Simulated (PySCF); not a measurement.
CH7GeOP.
Structure used (PBE0-D3(BJ)/def2-SVP), in Å, numbered top down from 1:
```
atom  x, y, z in Å
C1    -1.9357    0.3313    0.0047
O2    -0.6203    0.6644    0.3400
Ge3    0.7194   -0.3658   -0.2330
P4     2.6037    0.6550    0.6375
H5    -2.1077    0.3157   -1.0900
H6    -2.2422   -0.6547    0.4065
H7    -2.6098    1.0892    0.4352
H8     0.5484   -1.7878    0.3491
H9     0.6614   -0.4263   -1.7781
H10    3.4728   -0.1123   -0.2017
H11    2.5348    1.7354   -0.2951
```

Computed at PBE0/pcSseg-1 (PySCF, non-relativistic), with Q(17O) = −0.0256 b, Q(73Ge) = −0.196 b: O2, 17O (I = 5/2): χzz = -10.70 MHz, η = 0.727; Ge3, 73Ge (I = 9/2): χzz = -51.80 MHz, η = 0.571.

Question: Where would the pure quadrupole (NQR) lines of 17O at O2 fall for the rigid, isolated species?

Answer: From the eigenvalues of H = χ/[4I(2I − 1)] × [3Iz² − I(I + 1) + η(Ix² − Iy²)], steps between neighbouring levels, labelled as for η = 0: ±1/2↔±3/2 2.344 MHz, ±3/2↔±5/2 2.961 MHz (oxygen bonded to C and Ge).

Question: Where would the pure quadrupole (NQR) lines of 73Ge at Ge3 fall for the rigid, isolated species?

Answer: From the eigenvalues of H = χ/[4I(2I − 1)] × [3Iz² − I(I + 1) + η(Ix² − Iy²)], steps between neighbouring levels, labelled as for η = 0: ±1/2↔±3/2 5.296 MHz, ±3/2↔±5/2 4.109 MHz, ±5/2↔±7/2 6.046 MHz, ±7/2↔±9/2 8.400 MHz (germanium bonded to O, P and 2 H).

In a crystal, neighbours and librations shift these lines. The calculation is non-relativistic, for germanium too. With so small a basis the couplings can be 20 % off.

One conformer stands for the species.

Timing: the PBE0/pcSseg-1 NMR shielding run behind this (11 atoms in its input) took 12 s of wall time on one thread (processor not recorded).
